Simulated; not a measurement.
Reaction (cleavage of the Al–Si bond): `C[Si](C)(C)[Al]([F])[F]` + NH₃ → `[NH2][Al]([F])[F]` + `C[SiH](C)C`

Isolated molecules relaxed with PBE0-D4/def2-TZVP; ΔE leaves out vibrations. CBS: MP2 limit from def2 TZ/QZ plus the TZ coupled-cluster correction, frozen cores. This one scheme is used for every species. DFT in def2-TZVPP. One conformer a species, not always the lowest.

```
      level  ΔE (eV)
LDA (SPW92)    -0.76
    ωB97X-V    -0.89
      BHLYP    -1.03
HF/def2-SVP    -1.10
```

(1) What does CCSD(T)/CBS give? (Best estimate.)

Largest T1 diagnostic among the species: 0.012.

## Answers

(1) Computed: -0.92 eV. The listed levels differ from it by 0.16, 0.03, -0.11, -0.18 eV.

From PBE to PBE0 (25 % exact exchange), in def2-TZVPP and without D4, ΔE moves by −0.09 eV. Leaving LDA and LC-ωPBE aside and taking each functional with its dispersion term where it has one, the values, not all of them listed here, spread over 0.30 eV, from B2PLYP to PBE-D4. LDA lies −0.05 eV from PBE without D4. In def2-TZVPP, CCSD(T) changes the Hartree–Fock value by +0.21 eV (the triples alone add +0.04 eV) and MP2 changes it by +0.14 eV.

CCSD(T)/CBS has its own doubt, a few kJ/mol and more with outer-core shells, so smaller differences from it don't rank the levels.

Wall times of runs on species here: PBE0-D4/def2-TZVP vibrational analysis (4 runs), 7.5 s to 4.1 min each. They ran on 2 to 4 threads of AMD EPYC 7R13 or Arm Neoverse V1 (where recorded), plus one NVIDIA H100 GPU for one of the runs. Some shared hosts and GPUs; development build.
